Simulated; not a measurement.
The numbers below are computed, except where a source is named.
Mn+, 24 electrons, occupied as [Ar] 3d5 4d1 (not the ground configuration). Code: a radial shooting solver on a logarithmic mesh with Libxc functionals. Model: non-relativistic Kohn-Sham, r2SCAN, spin-polarised, spherical densities, point nucleus; open shells are filled with parallel spins first; meta-GGA in the generalised Kohn-Sham scheme.

Local quantities along the radius. ELF = 1/(1 + alpha^2) is the electron localisation function; alpha = (tau - tau_W)/tau_unif compares the Pauli kinetic energy density with that of the uniform gas (summed over spins).

```
   r/bohr * ELF (the largest magnitude, 1, reaches the edge; | marks zero)
 0.002326 |                                                      *
 0.003103 |                                                      *
 0.004171 |                                                      *
 0.005564 |                                                      *
 0.007421 |                                                      *
 0.009897 |                                                      *
   0.0132 |                                                      *
  0.01775 |                                                      *
  0.02367 |                                                      *
  0.03157 |                                                     *
  0.04211 |                                                    *
  0.05661 |                                           *
  0.07551 |                       *
   0.1007 |              *
   0.1343 |                         *
   0.1792 |                                         *
   0.2409 |                                            *
   0.3213 |                               *
   0.4285 |        *
   0.5715 |                       *
   0.7684 |                                          *
    1.025 |                                          *
    1.367 |                              *
    1.823 |           *
    2.431 | *
    3.269 |*
     4.36 |  *
    5.815 |   *
    7.756 |  *
    10.43 *
    13.91 *
```

On this mesh the ELF has minima near r = 0.10, 0.43, 3.3 bohr, which separate the shells, and maxima near 0.24 (0.83), 0.89 (0.80).

The run behind this took 0.18 s (wall time) on one thread (processor not recorded).
